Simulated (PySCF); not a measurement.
**Calculated NMR parameters of CO[C@@H](C)[SiH](Cl)Cl**

* Formula: C3H8Cl2OSi
* SMILES: CO[C@@H](C)[SiH](Cl)Cl
* Point group of the computed structure: C1
* Degrees of unsaturation: 0
* Carbon signals: 3
* Proton signals: 4

Mapped SMILES: `[CH3:1][O:2][C@@H:3]([CH3:4])[SiH:5]([Cl:6])[Cl:7]`; H(Xn) means a hydrogen on atom n.

Isolated molecule, non-relativistic Hamiltonian, rapidly exchanging positions averaged, single conformer. Geometry from GFN2-xTB; PBE0/pcSseg-1 with gauge-including orbitals; PySCF 2.14.0 with density-fitted response routines.

Referencing at the same level of theory: $^{1}$H and $^{13}$C and $^{29}$Si vs TMS; H2O for $^{17}$O.

```tsv
carbon	δC, type	δH (multiplicity)	HMBC from (2–3 bonds)	span of the C tensor (ppm)
C1	60.1, CH3	3.55 (s)	H(C3)	98
C3	79.5, CH	3.18 (m)	H(Si5), H(C1), H(C4)	69
C4	14.3, CH3	1.33 (d)	H(Si5), H(C3)	34
```

Other nuclei:
```csv
atoms,nucleus,environment,δ (ppm),σ (ppm)
H(Si5),$^{1}$H,"hydrogen on a silicon bonded to C, 2 Cl",5.36,26.35
Si5,$^{29}$Si,"silicon bonded to C, 2 Cl, H",8.5,340.6
O2,$^{17}$O,ether oxygen,24.2,311.9
```

- Carbon types of the structure: 1 × CH, 2 × CH3, leaving 1 H on heteroatoms.
- δC 79.5: sp3 CH bonded to O and Si; the inductive effect lowers its shielding.
- δC 60.1: methyl carbon bonded to O; pulled downfield by the heteroatom.
- δC 14.3: methyl carbon; aliphatic region, no heteroatom directly attached.
- δH 3.55: hydrogen on a methyl carbon bonded to O; its carbon carries O, an electronegative neighbour.
- δH 3.18: hydrogen on an sp3 CH bonded to O and Si; its carbon carries O, hence the downfield position.

Shifts are as computed. Against solution values, carbons near 30 ppm lie about +3 ppm off and those near 130 ppm about +5 ppm. Of 1211 compounds with measured shifts, 218 miss one by over three times the rms of a fit or turn the order of signals round; such compounds aren't used in these exercises. Experimental scales use liquid or dissolved standards, which lie at an offset from isolated H2O (liquid H2O: subtract about 36 ppm). No couplings were computed; multiplicities are counted from neighbouring protons, with m where these are inequivalent, close in shift, in a saturated or five-membered ring or joined by F or P, and br s for small geminal =CH2 splittings.

The PBE0/pcSseg-1 NMR shielding run behind this (15 atoms in its input) took 58 s of wall time on one thread of Arm Neoverse V1, with a peak memory of 0.82 GiB. The host was shared with other jobs, which can slow a run.
